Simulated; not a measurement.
Reactions of C5H7N (`Cc1cc[nH]c1`).

Computed with an electronic-structure code on PBE0-D4/def2-TZVP structures; ΔE is electronic, products minus reactants. CBS: MP2 limit from def2 TZ/QZ plus the TZ coupled-cluster correction, frozen cores. This one scheme is used for every species, atoms too. Functionals use def2-TZVPP. No spin–orbit coupling; open shells (•) take unrestricted orbitals. Spin–orbit coupling would lower the free atoms: a little for C. Elements past krypton have def2 core potentials. For Sn outer-core shells are correlated without core-valence functions, so the limit isn't a true one: a few kJ/mol of doubt a bond, and 10 to 20 or more in all where bonds break to atoms. Each species was taken in one conformer, which may not be the lowest.

| reaction | CCSD(T)/CBS(def2) (kcal/mol) |
| --- | --- |
| `Cc1cc[nH]c1` → 5 C• + 7 H• + N• | 1364.9 |
| `Cc1cc[nH]c1` → `C#CC(N)C=C` | 56.0 |
| `Cc1cc[nH]c1` + `[OH][Al]1[O][SiH2]1` → `C[SiH]1[O][Al]1[OH]` + `c1cc[nH]c1` | -10.2 |
| `Cc1cc[nH]c1` + H₂ → `c1cc[nH]c1` + CH₄ | ? |
| `Cc1cc[nH]c1` → `Cn1cccc1` | 5.9 |
| `Cc1cc[nH]c1` → `[CH2]` (triplet) + `c1cc[nH]c1` | ? |
| `Cc1cc[nH]c1` + `[NH2][Sn][OH]` → `C[O][Sn][NH2]` + `c1cc[nH]c1` | 14.8 |

Fill in the missing values. (Best estimate.)

The calculation gave: `Cc1cc[nH]c1` + H₂ → `c1cc[nH]c1` + CH₄: -14.6 kcal/mol; `Cc1cc[nH]c1` → `[CH2]` (triplet) + `c1cc[nH]c1`: +105.7 kcal/mol.

Largest T1 diagnostic: 0.017, for `C[O][Sn][NH2]`.

Wall times of runs on species here (2 to 13 atoms): PBE0-D4/def2-TZVPP single point (11 runs), 0.05 to 3.9 s each; PBE0-D4/def2-TZVP vibrational analysis (9 runs), 0.15 s to 3.7 min each. They ran on 2 to 4 threads of various AMD EPYC, Arm Neoverse and Intel Xeon processors (where recorded). Some hosts were shared, so the times are rough. The program was a development build.
